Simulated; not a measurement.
Two isomers of C2H7NSi: A = `CN(C)[SiH]`, B = `C/N=C\[SiH3]`.

Computed with an electronic-structure code on PBE0-D4/def2-TZVP structures; ΔE is electronic, products minus reactants. CBS: MP2 limit from def2 TZ/QZ plus the TZ coupled-cluster correction, frozen cores. Functionals use def2-TZVPP. B3LYP here is the variant with VWN-RPA as its local correlation; programs differ in this.

Which is lower in electronic energy at CCSD(T)/CBS, and by how much? (Estimate.)

The program gave: A, by 7.6 kcal/mol.

Give E(B) − E(A) in kcal/mol with LDA (SPW92), CCSD(T)/def2-SVP, CCSD(T)/def2-TZVPP, MP2/def2-TZVPP, HF/def2-TZVPP, B3LYP-D4, B2PLYP. (Estimate.)

The program gave: LDA (SPW92) 11.6, CCSD(T)/def2-SVP 8.6, CCSD(T)/def2-TZVPP 7.8, MP2/def2-TZVPP 8.1, HF/def2-TZVPP 3.5, B3LYP-D4 7.1, B2PLYP 6.9. None reverses the order clearly.

Does the order hold for the free energy at 298.15 K (harmonic terms from PBE0-D4)? (Estimate.)

Computed: Yes: G(B) − G(A) = +2.6 kcal/mol.

Largest T1 diagnostic: 0.015.

At CCSD(T), def2-SVP lies +0.9 kcal/mol from the extrapolated value and def2-TZVPP +0.2 kcal/mol. In def2-TZVPP, CCSD(T) changes the Hartree–Fock value by +4.3 kcal/mol (the triples alone add −0.3 kcal/mol) and MP2 changes it by +4.7 kcal/mol.

Wall-clock times of runs on species here (11 atoms): PBE0-D4/def2-TZVPP single point (2 runs), 1.7 to 3.8 s each; CCSD(T)/def2-TZVPP single point (2 runs), 51 s to 8.3 min each. They ran on 2 to 4 threads of Arm Neoverse V1 or Arm Neoverse V2. The hosts were shared with other jobs. The program was a development build.
